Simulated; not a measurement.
C2H4GaIO, SMILES `[I][GaH][CH]1CO1` from Hartree–Fock to CCSD(T)

```xyz
9

I    -2.091    0.480   -2.176
Ga   -1.573   -0.424    0.088
C     0.239    0.010    0.714
C     1.339    0.171   -0.250
O     0.741    1.298    0.338
H    -2.686   -1.253    0.800
H     0.530   -0.285    1.723
H     2.353   -0.043    0.079
H     1.149    0.045   -1.314
```

Charge 0, multiplicity 1. Correlated methods include outer-core shells of Ga, I, which these sets cover unevenly. Scalar relativity is left out up to krypton. I takes the def2 core potential. All single points use the PBE0-D4/def2-TZVP geometry. It is one conformer, not always the lowest. Frozen core, restricted reference.

| basis | HF (Eh) | MP2 corr. |
| --- | --- | --- |
| def2-SVP | -2372.45374 | -0.78167 |
| def2-TZVPP | -2372.89181 | -1.28459 |
| def2-QZVPP | -2372.93985 | -1.74273 |

(1) Estimate the CCSD correlation energy and the (T) correction in each basis where they were run (hartree).

Answers

(1) 
| basis | CCSD corr. | (T) |
| --- | --- | --- |
| def2-SVP | -0.80462 | -0.02599 |
| def2-TZVPP | -1.26676 | -0.04553 |

Wall-clock times of runs on this molecule (9 atoms): PBE0-D4/def2-SVP single point, 1.8 s; PBE0-D4/def2-QZVPP single point, 11 s; PBE0-D4/def2-TZVP relaxation, 1.8 min; CCSD(T)/def2-TZVPP single point, 6.7 min. They ran on 4 threads of Arm Neoverse V1. The hosts were shared with other jobs. The program was a development build.
